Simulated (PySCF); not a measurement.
## ³¹P chemical shifts

Level of theory: shielding tensors at PBE0/pcSseg-1 (GIAO), coordinates at the GFN2-xTB level, in PySCF 2.14 (rapidly exchanging positions averaged, non-relativistic, in vacuum, single conformer).

Shieldings were converted by a linear fit to measured shifts: ³¹P (scatter 18.1 ppm rms vs H3PO4, solution or neat liquid). Occasional misses reach two or three times the rms, and more in compound classes unlike the fitted ones.

(1) Give the ³¹P shifts of `CC#C[C@@H](CC)[Si@@H](C)P`, `CC#C[C@@H](CC)[Si@H](C)P`, `C=C[C@@H]1CC[C@@H]([SiH2]P)C1`, `OCCC/P=P/CCP`.

(2) Order these by ³¹P shift, lowest first.
A. C=C/P=C(/[SiH3])C(C)(C)C
B. C#CCC(C)(C)C[SiH2]P
C. C[Si@@H](P)C#CC(C)(C)C
D. P#Cn1cccc1

## Answers

(1) 
```json
{"compound": "CC#C[C@@H](CC)[Si@@H](C)P", "environment": "phosphorus bonded to Si, 2 H", "δ (ppm)": "-253.3"}
{"compound": "CC#C[C@@H](CC)[Si@H](C)P", "environment": "phosphorus bonded to Si, 2 H", "δ (ppm)": "-245.6"}
{"compound": "C=C[C@@H]1CC[C@@H]([SiH2]P)C1", "environment": "phosphorus bonded to Si, 2 H", "δ (ppm)": "-252.8"}
{"compound": "[OH:1][CH2:2][CH2:3][CH2:4]/[P:5]=[P:6]/[CH2:7][CH2:8][PH2:9]", "environment": "P5: phosphorus bonded to C, P", "δ (ppm)": "615.9"}
{"compound": "[OH:1][CH2:2][CH2:3][CH2:4]/[P:5]=[P:6]/[CH2:7][CH2:8][PH2:9]", "environment": "P6: phosphorus bonded to C, P", "δ (ppm)": "587.1"}
{"compound": "[OH:1][CH2:2][CH2:3][CH2:4]/[P:5]=[P:6]/[CH2:7][CH2:8][PH2:9]", "environment": "P9: phosphorus bonded to C, 2 H", "δ (ppm)": "-132.1"}
```

(2) B (-248.8 ppm, phosphorus bonded to Si, 2 H), C (-220.1 ppm, phosphorus bonded to Si, 2 H), D (-76.0 ppm, phosphorus bonded to C), A (291.9 ppm, phosphorus bonded to 2 C).

Timing: 8 timed runs behind this (PBE0/pcSseg-1 NMR shielding; inputs of 11 to 24 atoms) needed 14 s to 4.4 min of wall time each (median 63 s), on one thread of various Arm Neoverse and Intel Xeon processors. The hosts were shared with other jobs, which can slow a run.
